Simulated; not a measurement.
All-electron atom: Es LXXXV in [Ne] 3s2 3p3.

Calculated with a radial shooting solver on a logarithmic mesh with Libxc functionals: scalar-relativistic Kohn-Sham, BLYP, spin-polarised, spherical densities, finite nucleus; open shells are filled with parallel spins first (spin-orbit coupling, left out, can overturn this in heavy ions); Fermi nuclear charge, rms radius 5.85 fm (estimated from 0.836 A^(1/3) + 0.57 fm).

Energy parts (eV):
total: -652512.12
kinetic: 840896.38
electron-nucleus: -1534290.92
Hartree: 47459.85
exchange-correlation: -6577.44

Orbitals (lengths in bohr, moments of r in powers of bohr; r(90%) holds 90 % of the orbital's charge):
orbital  occ.  eigenvalue (eV)  r(90%)
1s up       1        -147315.2  0.0228
1s down     1        -147298.3  0.0228
2s up       1        -34755.43  0.0794
2s down     1        -34742.98  0.0794
2p up       3        -29631.65  0.0787
2p down     3        -29614.58  0.0787
3s up       1        -13911.70   0.182
3s down     1        -13859.22   0.182
3p up       3        -12445.92   0.189
3p down     0        -12394.08   0.190

The highest occupied level is 3p up at -12445.9 eV. Spin moment in Bohr magnetons: 3. The density falls to 0.001 e/bohr^3 at r = 0.41 bohr.

Timing: the calculation behind this needed 0.15 s (wall time) on one thread (processor not recorded).
